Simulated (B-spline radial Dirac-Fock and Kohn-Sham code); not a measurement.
How the binding energies of Np add up

System: atomic neptunium, configuration [Rn] 5f4 6d2 7s1 (not the ground configuration); nuclear rms radius 5.7436 fm (A = 237).

Model: Dirac-Fock (average of configuration) total-energy differences with a finite nucleus, the Breit interaction including its frequency dependence, and self-energy and vacuum-polarisation corrections. Program: a radial B-spline solver. Correlation and solid-state effects are left out. Energies are counted from the vacuum level. Subshells whose hole state is unreliable or did not converge are left out.

All terms are in eV, carry their sign (relaxation lowers the binding energy) and add up to the binding energy; ⟨r⟩ is the mean radius of the orbital in the initial state.

```
subshell  −ε (Koopmans)  relaxation    Breit      QED  binding energy  ⟨r⟩ (bohr)
      1s       119540.8     -107.94  -498.35  -266.10        118668.4       0.013
      2s        22609.4      -65.65   -62.11   -44.31         22437.3       0.056
   2p1/2        21783.1      -71.54  -102.82    -3.67         21605.0       0.045
   2p3/2        17739.5      -65.27   -54.45    -5.82         17614.0       0.055
      3s         5813.7      -38.31   -12.29   -10.43          5752.7       0.145
   3p1/2         5438.6      -39.93   -20.78    -1.17          5376.7       0.136
   3p3/2         4494.8      -36.46   -10.23    -1.56          4446.6       0.154
   3d3/2         3905.2      -40.22    -9.04     0.73          3856.7       0.133
   3d5/2         3716.3      -39.09    -5.95     0.26          3671.5       0.139
      4s         1537.5      -19.12    -2.80    -2.77          1512.8       0.314
   4p1/2         1366.7      -19.28    -4.86    -0.24          1342.3       0.313
   4p3/2         1116.2      -17.46    -2.03    -0.36          1096.4       0.348
   4d3/2          843.6      -17.75    -1.48     0.22           824.6       0.345
   4d5/2          797.4      -17.21    -0.74     0.11           779.5       0.355
   4f5/2          438.0      -18.07     0.02     0.20           420.1       0.344
   4f7/2          426.0      -17.78     0.35     0.16           408.7       0.349
      5s          358.1       -9.03    -0.60    -0.68           347.8       0.658
   5p1/2          288.9       -8.70    -1.02    -0.03           279.1       0.684
   5p3/2          229.1       -7.77    -0.34    -0.06           221.0       0.759
   5d3/2          124.2       -6.95    -0.15     0.06           117.2       0.849
   5d5/2          115.1       -6.66    -0.01     0.04           108.5       0.876
      5f           9.28       -3.83     0.10     0.03            5.58       1.399
   6p1/2          37.13       -2.75    -0.16     0.00           34.22       1.627
   6p3/2          26.65       -2.17    -0.04     0.00           24.44       1.865
      6d           4.19       -0.60     0.00     0.01            3.60       3.478
      7s           5.51       -0.27    -0.01    -0.01            5.22       4.369
```

For the deepest level, K (1s), the Breit terms make up -0.420 % of the binding energy, QED -0.224 % and orbital relaxation -0.091 %.

Values without a named source are computed, but for edge energies of neutral atoms, which are taken from tables.
